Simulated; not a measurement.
Question: Charge is removed step by step from the 6p down level of Pu+, starting from [Hg] 5f6 6p(up 3, down 3) 7s1. Code: a radial shooting solver on a logarithmic mesh with Libxc functionals. Model: scalar-relativistic Kohn-Sham, r2SCAN, spin-polarised, spherical densities, finite nucleus; open shells are filled with parallel spins first (spin-orbit coupling, left out, can overturn this in heavy ions); meta-GGA in the generalised Kohn-Sham scheme; Fermi nuclear charge, rms radius 5.8948 fm. At the starting occupation the eigenvalue is -27.375 eV. Estimate the energy to remove one whole electron from this level, the eigenvalue at the end, and how far E(n) bends from a straight line.

Answer: Delta-SCF 32.140 eV; final eigenvalue -37.102 eV; the deviation from the straight line is -1.217 eV at 0.5 electron removed, the largest on the grid computed. Slater's transition state (half an electron removed) gives 32.153 eV. Integrating minus the eigenvalue over the occupation (Janak's theorem) gives 32.181 eV. In this scalar-relativistic scheme the density is built from large components alone, so the theorem holds only approximately. The mean slope of the eigenvalue, de/dn, is 9.73 eV per electron.

Time and hardware: 5 timed runs behind this took 0.28 to 0.29 s of wall time each (median 0.29 s), on one thread (processor not recorded).
